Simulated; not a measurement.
Rg I, 111 electrons, occupied as [Rn] 5f12 6d10 7s2 7p1 (a chosen configuration; the ground configuration is not known). All-electron calculation, scalar-relativistic Kohn-Sham, PBE, spin-polarised, spherical densities, finite nucleus; open shells are filled with parallel spins first (spin-orbit coupling, left out, can overturn this in heavy ions); Fermi nuclear charge, rms radius 6.05 fm (estimated from 0.836 A^(1/3) + 0.57 fm). Program: a radial shooting solver on a logarithmic mesh with Libxc functionals.

X-ray form factor f0, the Fourier transform of the density (f0(0) = 111):

sin(theta)/lambda (1/angstrom)  f0 (electrons)
0.05                                   109.411
0.1                                    105.443
0.15                                   100.308
0.2                                     94.796
0.25                                    89.376
0.3                                     84.286
0.4                                     75.351
0.5                                     67.928
0.6                                     61.683
0.8                                     51.729
1                                       44.230
1.25                                    37.327
1.5                                     32.205
2                                       24.435

Run time: the run behind this took 0.38 s (wall time) on one thread (processor not recorded).
